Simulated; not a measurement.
A set of 12 reactions (group exchange), with CCSD(T)/CBS values in kJ/mol:

```csv
reaction,ΔE
`COCCCF` + `[CH3][AlH2]` → `CO[CH2][AlH][CH3]` + `CCF`,-7.9
`N=COCF` + `[CH3][AlH2]` → `[CH3][AlH][CH]=N` + `OCF`,-29.0
`[CH3][Bi]([CH3])[CH3]` + `N=C(O)F` → `[CH3][Bi]([CH3])[F]` + `CC(=N)O`,-102.5
`C[SiH2]S[SiH2]Cl` + `C=NC` → `C=NC[SiH2]C` + `S[SiH2]Cl`,72.6
`C=C([SiH3])C=S` + `C[AsH][SiH3]` → `[SiH3]C[AsH][SiH3]` + `C=CC=S`,-16.0
`CCCCCCCCCCCC` + `CCO` → `CCCCCCCCO` + `CCCCCC`,0.0
`[CH3][AlH][S]C` + `C=C(F)O[SiH2]C` → `[CH3][AlH][O][SiH2]C` + `C=C(F)SC`,-63.4
`[AlH2][CH2]OCS` + `[F][GeH2][SiH3]` → `[F][GeH]([AlH2])[SiH3]` + `COCS`,-45.8
`[CH3][AlH][S]C` + `C[B](F)[GeH3]` → `[CH3][AlH][B](F)[GeH3]` + `CSC`,217.7
`BC=O` + `[CH3][Zn][S][SiH3]` → `[BH2][Zn][S][SiH3]` + `CC=O`,4.3
`C[SiH2][SiH](N)O` + `C=NC(C)=S` → `C=N[SiH](N)O` + `C[SiH2]C(C)=S`,-71.9
`F[SiH2]C1=C[SiH2]1` + `[F][GeH2][Cl]` → `F[SiH2][GeH]([F])[Cl]` + `C1=C[SiH2]1`,24.8
```

Gas-phase electronic energies from the program, PBE0-D4/def2-TZVP geometries. CCSD(T)/CBS is the MP2 limit (def2-TZVPP, def2-QZVPP) plus CCSD(T) − MP2 in def2-TZVPP, frozen cores. This one scheme is used for every species. Functionals use def2-TZVPP. B3LYP here is the variant with VWN-RPA as its local correlation; programs differ in this. def2 core potentials past Kr. For As, Bi, Ge outer-core shells are correlated without core-valence functions, which leaves a few kJ/mol of doubt a bond. Scalar relativity is left out up to krypton. One conformer a species, not always the lowest.

Give the mean, mean absolute and largest difference (level minus CCSD(T)/CBS, kJ/mol) for: PBE-D4, B3LYP-D4, ωB97X-V, ωB97M-V, B2PLYP, PBE, r2SCAN, PBE0, HF/def2-TZVPP, SCS-MP2/def2-TZVPP, CCSD/def2-TZVPP, CCSD(T)/def2-TZVPP, MP2/def2-QZVPP, SCS-MP2/def2-QZVPP. (Estimate.)

The program gave:
```tsv
level	mean	mean absolute	largest
PBE-D4	3.1	9.2	33.9
B3LYP-D4	0.9	3.7	12.8
ωB97X-V	2.5	4.8	11.8
ωB97M-V	2.1	3.3	7.3
B2PLYP	1.1	3.1	7.2
PBE	2.0	10.0	35.4
r2SCAN	3.3	6.6	18.4
PBE0	2.4	7.8	24.8
HF/def2-TZVPP	0.0	8.4	-25.1
SCS-MP2/def2-TZVPP	2.1	4.0	11.6
CCSD/def2-TZVPP	1.1	3.3	14.3
CCSD(T)/def2-TZVPP	2.3	3.0	16.2
MP2/def2-QZVPP	2.6	4.1	9.6
SCS-MP2/def2-QZVPP	0.7	3.0	6.3
```

The largest T1 diagnostic in the set is 0.021, for `BC=O` (customary mark 0.02).

CCSD(T)/CBS is a level of theory with its own doubt, and the functionals carry their triple-zeta basis error, so these figures describe this set and don't rank the functionals.

Wall times of runs on species here (5 to 38 atoms): PBE-D4/def2-TZVPP single point (46 runs), 0.8 to 12 s each on 2 to 11 threads, plus one NVIDIA H100 GPU for 4 of the runs; B97M-V/def2-TZVPP single point (32 runs), 2.5 to 15 s each on 2 to 11 threads, plus one NVIDIA H100 GPU for 2 of the runs; PBE0-D4/def2-TZVP relaxation (46 runs), 4.3 s to 2.2 min each on 2 to 11 threads, plus one NVIDIA H100 GPU for 4 of the runs; CCSD(T)/def2-QZVPP single point (2 runs), 29 s to 6.2 min each on 2 threads, plus one NVIDIA H100 GPU for one of the runs. They ran on various AMD EPYC, Arm Neoverse and Intel Xeon processors (where recorded). Some hosts and some GPUs were shared, and the program was a development build.
